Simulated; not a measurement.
`C[SiH]([GeH3])C#N` + `FB(S)Cl` → `F[B](Cl)[GeH3]` + `C[SiH](S)C#N`  (redistribution)

Computed with an electronic-structure code on PBE0-D4/def2-TZVP structures; ΔE is electronic, products minus reactants. CBS: MP2 limit from def2 TZ/QZ plus the TZ coupled-cluster correction, frozen cores. DFT in def2-TZVPP. B3LYP here is the variant with VWN-RPA as its local correlation; programs differ in this. For Ge outer-core shells are correlated without core-valence functions, which leaves a few kJ/mol of doubt a bond. Scalar relativity is left out up to krypton. One conformer a species, not always the lowest.

`C[SiH]([GeH3])C#N`:

```xyz
12

C     0.191   -0.564    1.707
Si   -0.594   -0.320    0.033
Ge    0.974    0.175   -1.688
C    -1.740    1.134    0.135
N    -2.422    2.062    0.191
H     0.767    0.318    1.995
H    -0.572   -0.742    2.468
H     0.865   -1.423    1.685
H    -1.449   -1.473   -0.348
H     1.942   -1.010   -1.848
H     1.782    1.425   -1.309
H     0.254    0.417   -3.021
```

`FB(S)Cl`:

Cartesian coordinates in Å:
```
F -0.037 -0.758 -1.251
B -0.423 -0.082 -0.187
S 0.753 0.557 1.008
Cl -2.131 0.198 0.062
H 1.838 0.086 0.369
```

`F[B](Cl)[GeH3]`:

Z-matrix (Å, degrees):
```
Ge
B 1 2.074
H 1 1.536 2 111.7
H 1 1.536 2 109.3 3 -120.9
H 1 1.536 2 109.3 3 121.0
Cl 2 1.753 1 120.8 3 -179.9
F 2 1.315 1 122.0 3 0.1
```

`C[SiH](S)C#N`:

```xyz
10

C    -0.821   -0.665   -1.074
Si    0.410    0.236   -0.023
S    -0.386    2.146    0.463
C     0.685   -0.734    1.536
N     0.859   -1.337    2.503
H    -0.976   -0.133   -2.015
H    -0.459   -1.671   -1.299
H    -1.779   -0.751   -0.558
H     1.750    0.347   -0.644
H     0.717    2.560    1.111
```

```tsv
level	ΔE (kcal/mol)	difference from CCSD(T)/CBS
PBE-D4	9.3	2.1
r2SCAN-D4	8.9	1.7
ωB97M-V	7.5	0.3
PBE	9.2	2.0
r2SCAN	8.9	1.7
PBE0	8.9	1.7
B3LYP	8.3	1.1
HF/def2-TZVPP	6.8	-0.4
MP2/def2-TZVPP	7.9	0.7
CCSD/def2-TZVPP	7.8	0.6
CCSD(T)/def2-TZVPP	7.9	0.7
HF/def2-QZVPP	6.7	-0.5
MP2/def2-QZVPP	7.5	0.3
SCS-MP2/def2-QZVPP	7.1	-0.1
MP2/CBS(def2)	7.2	0.0
CCSD/CBS(def2)	7.1	-0.1
CCSD(T)/CBS	7.2	0
```

Largest T1 diagnostic among the species: 0.013.

In def2-TZVPP, CCSD(T) changes the Hartree–Fock value by +1.1 kcal/mol (the triples alone add +0.2 kcal/mol) and MP2 changes it by +1.1 kcal/mol.

CCSD(T)/CBS has its own doubt, a few kJ/mol and more with outer-core shells, so smaller differences from it don't rank the levels.

Wall-clock times of runs on species here (5 to 12 atoms): PBE-D4/def2-TZVPP single point (4 runs), 1.5 to 3.3 s each; r2SCAN-D4/def2-TZVPP single point (4 runs), 2.8 to 6.5 s each; B97M-V/def2-TZVPP single point (3 runs), 4.6 to 12 s each; MP2/def2-QZVPP single point (4 runs), 7 to 36 s each; PBE0-D4/def2-TZVP relaxation (4 runs), 13 to 30 s each; PBE0-D4/def2-TZVP vibrational analysis (3 runs), 40 s to 5.5 min each. They ran on 2 to 4 threads of Arm Neoverse V1 (where recorded). Some hosts were shared, and the program was a development build.
